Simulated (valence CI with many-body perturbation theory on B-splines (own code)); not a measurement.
## Rf88+: calculated level list

Level of theory: configuration interaction combined with many-body perturbation theory (CI+MBPT): six valence electrons over a frozen Dirac-Fock core [Ne], a basis of 9 s, 9 p, 8 d, 6 f, 3 g, 1 h functions for each j, with the one-electron correlation potential Σ1, the two-electron term Σ2, the three-electron term Σ3, Breit, model QED; selected CI, second order for the rest, scaled by the run's own slope (own B-spline code, finite nucleus).

The last digits are not significant, and no measured levels were compared; by estimate large intervals hold to a few tenths of a per cent, small ones and those within an open d or f shell to about a per cent. Among the levels kept, up to 1400 cm⁻¹ of a level comes from second order outside the variational space, and about a tenth of that is noise between levels of different J, which matters for small intervals.

Levels 46 to 54 of 54, with energies above the lowest level, (3s^2 3p1/2^2 3p3/2^2) J=2. "Leading %" is the weight of the configuration and term that name the level; weights of strongly mixed levels are sums over their largest components and can fall short, so below about 35 % the name and the second component can differ from the true leading terms, or belong to a minority configuration. In the jj column 3d3/2^4 stands for four electrons in 3d with j = 3/2. Lifetimes count E1, E2, E3, M1 and M2 decay at the calculated energies, and are blank where another channel may lead or the interval is too uncertain; long ones can be off by a factor of two.

```
No.  Configuration  Term  J  E (eV)  Leading %  Lifetime     Second component      g                        Leading jj
 46    3s2 3p2 3d2    3H  4  2699.6         36   41.9 fs  17 % 3s2 3p2 3d2 1G  0.972   3s^2 3p1/2 3p3/2 3d3/2^2 (93 %)
 47    3s2 3p2 3d2    5G  3  2699.9         21   16.3 fs  14 % 3s2 3p2 3d2 3F  0.955   3s^2 3p1/2 3p3/2 3d3/2^2 (68 %)
 48     3s2 3p3 3d   3F°  4  2701.2         71   25.7 ps  26 % 3s2 3p3 3d 1G°  1.158  3s^2 3p1/2 3p3/2^2 3d5/2 (100 %)
 49     3s2 3p3 3d   3G°  5  2704.7        100   28.0 ps                       1.171  3s^2 3p1/2 3p3/2^2 3d5/2 (100 %)
 50     3s2 3p3 3d   3D°  1  2710.9         50    981 fs  28 % 3s2 3p3 3d 1P°  0.824   3s^2 3p1/2 3p3/2^2 3d5/2 (99 %)
 51     3s2 3p3 3d   1S°  0  2713.7         57   1.11 ps  42 % 3s2 3p3 3d 3P°          3s^2 3p1/2 3p3/2^2 3d5/2 (99 %)
 52      3s 3p4 3d    3D  1  2714.0         23   13.1 fs  16 % 3s2 3p2 3d2 5F  0.613   3s 3p1/2^2 3p3/2^2 3d3/2 (60 %)
 53      3s 3p4 3d    3D  2  2720.4         17   9.72 fs    12 % 3s 3p4 3d 3F  0.923   3s 3p1/2^2 3p3/2^2 3d3/2 (66 %)
 54     3s2 3p3 3d   3D°  2  2736.2         43   6.05 ps  41 % 3s2 3p3 3d 3P°  1.271  3s^2 3p1/2 3p3/2^2 3d5/2 (100 %)
```

Run time: the calculation behind this needed 7.5 min of wall time on one thread of Intel Xeon at 2.3 GHz. The host was shared with other jobs, which can slow a run.
